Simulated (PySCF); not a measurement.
Two species compared at the same levels of theory.

First species: C₄H₉ (charge +1).
Atom-mapped SMILES: `[CH3:1][C+:2]([CH3:3])[CH3:4]` (hydrogens: H5, H6, H7 on C1; H8, H9, H10 on C3; H11, H12, H13 on C4)

Second species: C6H8S.
SMILES with atom numbers: `[CH:1]#[C:2][C@@H:3]1[CH2:4][CH2:5][S:6][CH2:7]1` (hydrogens: H8 on C1; H9 on C3; H10, H11 on C4; H12, H13 on C5; H14, H15 on C7)

Levels: B3LYP/def2-SVPD for HOMO energy, LUMO energy, HOMO–LUMO gap and static isotropic polarisability; TDDFT B3LYP/def2-SVPD for lowest singlet excitation; TDA B3LYP/def2-SVPD for lowest triplet excitation (Tamm–Dancoff). Geometries: GFN2-xTB. All species are isolated and taken at one optimised geometry, non-relativistic unless stated. Electronic properties by PySCF.

```csv
property,column X,column Y
HOMO energy,-6.12 eV,-16.09 eV
LUMO energy,0.08 eV,-8.86 eV
HOMO–LUMO gap,6.20 eV,7.23 eV
lowest singlet excitation,4.99 eV,5.70 eV
lowest triplet excitation (Tamm–Dancoff),4.59 eV,5.21 eV
static isotropic polarisability,87.9 au,45.9 au
```

Question: Which column belongs to which species?

Answer: Column X is the second species and column Y the first. The first has 13 atoms and 32 electrons, the second 15 and 60; their charges are +1 and 0, their HOMO energies -16.09 eV and -6.12 eV.

Question: How does each property change from the first species to the second?

Answer: HOMO energy +9.97 eV; LUMO energy +8.94 eV; HOMO–LUMO gap -1.03 eV; lowest singlet excitation -0.71 eV; lowest triplet excitation (Tamm–Dancoff) -0.62 eV; static isotropic polarisability +42.0 au.

On the first: The principal polarisabilities are 36.2, 50.7 and 50.9 au; their mean is the isotropic value. The polarisability is 6.81 Å³ as a volume (1 au = 0.148185 Å³), or 1.44 au for each of the 32 electrons.

On the second: In wavenumbers S1 is 40200 cm⁻¹ (1 eV = 8065.54 cm⁻¹). No computed singlet falls in the visible range (750 to 380 nm, 1.65 to 3.26 eV); S1 lies 1.73 eV above its blue end.

Run times: of two timed runs behind this (TDDFT B3LYP/def2-SVPD; inputs of 13 to 15 atoms), the shorter took 8.5 s of wall time and the longer 29 s, on one thread (processor not recorded).
